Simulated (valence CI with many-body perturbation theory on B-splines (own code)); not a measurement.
**E1 transitions of Rf73+**

Calculated by valence CI with perturbative core correlation (CI+MBPT): three valence electrons over a frozen Dirac-Fock core [Ar] 3d10, a basis of 11 s, 11 p, 9 d, 7 f, 5 g, 2 h, 1 i functions for each j, with the one-electron correlation potential Σ1, the two-electron term Σ2, the three-electron term Σ3, Breit, model QED; selected CI, second order for the rest (own B-spline code, finite nucleus).

No measured spectrum was set against this ion. As an estimate, large intervals hold to a few tenths of a per cent, small ones and those within an open d or f shell to about a per cent.

Lines 51 to 100 of 280 in falling wavelength, among levels below 2040.4 eV, chosen from the strongest by gf and those to the six lowest levels. Wavelengths and rates use the calculated energies. Electric multipoles are in the length gauge, E1 and E2 with the static RPA response of the core. Weak lines are less certain than strong ones. Lines between different terms over intervals too small for the method are left out, as are lines whose strength nearly cancels. The highest levels of a list are the least certain.

Levels are named by their leading jj configuration (3d3/2^4 stands for four electrons in 3d with j = 3/2), which in mixed levels can hold well under half, so a name can repeat and another be missing. Letters in brackets count levels of one name in rising energy.

```
λ vac (Å)                          Upper                       Lower   A (s⁻¹)  S (a.u.)
    61.43  (4p1/2 4p3/2 4d5/2) J=7/2 [a]      (4s 4p3/2 4d5/2) J=9/2  1.07e+11  9.77e-02
    61.19  (4p1/2 4p3/2 4d5/2) J=5/2 [b]  (4s 4p3/2 4d5/2) J=7/2 [a]  6.56e+10  4.45e-02
    61.02          (4p1/2 4p3/2^2) J=3/2          (4s 4p3/2^2) J=5/2  1.14e+11  5.10e-02
    61.00  (4p1/2 4p3/2 4d5/2) J=7/2 [b]  (4s 4p3/2 4d5/2) J=7/2 [a]  4.04e+10  3.62e-02
    60.98          (4p1/2^2 4p3/2) J=3/2      (4s 4p1/2 4p3/2) J=5/2  1.53e+11  6.83e-02
    60.54          (4p1/2 4p3/2^2) J=5/2          (4s 4p3/2^2) J=5/2  7.20e+10  4.73e-02
    59.95      (4p1/2 4p3/2 4d5/2) J=9/2      (4s 4p3/2 4d5/2) J=9/2  6.86e+10  7.30e-02
    59.86  (4p1/2 4p3/2 4d3/2) J=5/2 [b]      (4s 4p3/2 4d3/2) J=7/2  1.17e+11  7.41e-02
    58.53  (4p1/2 4p3/2 4d3/2) J=3/2 [b]  (4s 4p3/2 4d3/2) J=5/2 [a]  7.42e+10  2.94e-02
    58.28          (4p1/2^2 4d3/2) J=3/2  (4s 4p1/2 4d3/2) J=3/2 [a]  4.61e+10  1.80e-02
    56.91          (4p1/2^2 4p3/2) J=3/2  (4s 4p1/2 4p3/2) J=3/2 [a]  4.00e+10  1.45e-02
    54.13     (4s 4p1/2 4d3/2) J=3/2 [a]  (4s 4p1/2 4p3/2) J=3/2 [b]  4.84e+10  1.52e-02
    50.99         (4s 4p1/2 4d3/2) J=5/2  (4s 4p1/2 4p3/2) J=3/2 [b]  1.37e+10  5.36e-03
    50.58  (4p1/2 4p3/2 4d3/2) J=5/2 [a]       (4p1/2 4p3/2^2) J=5/2  6.75e+10  2.59e-02
    50.15     (4s 4p1/2 4d3/2) J=3/2 [a]      (4s 4p1/2 4p3/2) J=5/2  1.67e+10  4.16e-03
    48.31          (4p1/2^2 4d3/2) J=3/2       (4p1/2^2 4p3/2) J=3/2  8.69e+10  1.93e-02
    47.45         (4s 4p1/2 4d3/2) J=5/2      (4s 4p1/2 4p3/2) J=5/2  6.02e+10  1.91e-02
    47.36     (4s 4p1/2 4d3/2) J=3/2 [a]  (4s 4p1/2 4p3/2) J=3/2 [a]  1.61e+10  3.38e-03
    46.92         (4s 4p1/2 4d3/2) J=1/2  (4s 4p1/2 4p3/2) J=3/2 [b]  5.42e+09  5.53e-04
    46.14     (4s 4p1/2 4d3/2) J=3/2 [b]  (4s 4p1/2 4p3/2) J=3/2 [b]  1.23e+10  2.38e-03
    44.94         (4s 4p1/2 4d3/2) J=5/2  (4s 4p1/2 4p3/2) J=3/2 [a]  1.43e+09  3.85e-04
    44.93             (4s^2 4d3/2) J=3/2          (4s^2 4p3/2) J=3/2  3.32e+10  5.94e-03
    43.22     (4s 4p1/2 4d3/2) J=3/2 [b]      (4s 4p1/2 4p3/2) J=5/2  7.52e+08  1.20e-04
    41.75         (4s 4p1/2 4d3/2) J=1/2  (4s 4p1/2 4p3/2) J=3/2 [a]  1.75e+10  1.26e-03
    41.13     (4s 4p1/2 4d3/2) J=3/2 [b]  (4s 4p1/2 4p3/2) J=3/2 [a]  3.48e+10  4.78e-03
    39.71     (4s 4p1/2 4f7/2) J=7/2 [b]  (4s 4p1/2 4d5/2) J=5/2 [b]  4.76e+11  1.18e-01
    39.69         (4s 4p1/2 4f7/2) J=5/2      (4s 4p1/2 4d5/2) J=3/2  5.92e+11  1.10e-01
    39.38         (4s 4p1/2 4f7/2) J=5/2  (4s 4p1/2 4d5/2) J=5/2 [b]  9.78e+10  1.77e-02
    39.23             (4s^2 4f7/2) J=7/2          (4s^2 4d5/2) J=5/2  6.11e+11  1.46e-01
    39.15          (4p1/2^2 4f7/2) J=7/2       (4p1/2^2 4d5/2) J=5/2  4.51e+11  1.07e-01
    39.11     (4s 4p1/2 4f7/2) J=7/2 [a]  (4s 4p1/2 4d5/2) J=5/2 [a]  5.44e+11  1.29e-01
    39.02         (4s 4p1/2 4f7/2) J=9/2      (4s 4p1/2 4d5/2) J=7/2  4.51e+11  1.32e-01
    38.55     (4s 4p1/2 4f7/2) J=7/2 [b]      (4s 4p1/2 4d5/2) J=7/2  7.42e+10  1.68e-02
    34.26     (4s 4p1/2 4d5/2) J=5/2 [a]  (4s 4p1/2 4p3/2) J=3/2 [b]  1.65e+10  1.96e-03
    33.73     (4s 4p3/2 4d5/2) J=3/2 [a]          (4s 4p3/2^2) J=3/2  5.56e+11  4.21e-02
    33.37     (4s 4p3/2 4d5/2) J=3/2 [a]          (4s 4p3/2^2) J=1/2  1.78e+11  1.31e-02
    32.64  (4p1/2 4p3/2 4d5/2) J=3/2 [a]       (4p1/2 4p3/2^2) J=3/2  7.73e+11  5.31e-02
    32.62     (4s 4p1/2 4d5/2) J=5/2 [a]      (4s 4p1/2 4p3/2) J=5/2  4.59e+10  4.72e-03
    32.59  (4p1/2 4p3/2 4d5/2) J=5/2 [a]       (4p1/2 4p3/2^2) J=5/2  7.28e+11  7.46e-02
    32.44         (4s 4p1/2 4d5/2) J=3/2      (4s 4p1/2 4p3/2) J=1/2  1.12e+12  7.54e-02
    32.39     (4s 4p1/2 4d5/2) J=5/2 [b]  (4s 4p1/2 4p3/2) J=3/2 [b]  1.09e+12  1.10e-01
    32.19         (4s 4p1/2 4d5/2) J=3/2  (4s 4p1/2 4p3/2) J=3/2 [b]  3.29e+11  2.17e-02
    32.01          (4p1/2^2 4d5/2) J=5/2       (4p1/2^2 4p3/2) J=3/2  1.20e+12  1.17e-01
    31.98  (4p1/2 4p3/2 4d5/2) J=3/2 [b]       (4p1/2 4p3/2^2) J=1/2  1.24e+12  8.02e-02
    31.95      (4p1/2 4p3/2 4d5/2) J=1/2       (4p1/2 4p3/2^2) J=1/2  1.57e+12  5.05e-02
    31.91     (4s 4p1/2 4f5/2) J=5/2 [b]  (4s 4p1/2 4d3/2) J=3/2 [b]  7.06e+11  6.79e-02
    31.88     (4s 4p3/2 4d5/2) J=5/2 [a]          (4s 4p3/2^2) J=5/2  1.11e+12  1.06e-01
    31.86         (4s 4p3/2 4d5/2) J=1/2          (4s 4p3/2^2) J=1/2  1.68e+12  5.36e-02
    31.82         (4s 4p1/2 4f5/2) J=3/2  (4s 4p1/2 4d3/2) J=3/2 [b]  2.17e+11  1.38e-02
    31.68     (4s 4p3/2 4d5/2) J=3/2 [b]          (4s 4p3/2^2) J=3/2  2.26e+11  1.42e-02
```

The run behind this took 3.2 min of wall time on one thread of Intel Xeon Platinum 8488C (Sapphire Rapids). The host was shared, so the time is rough.
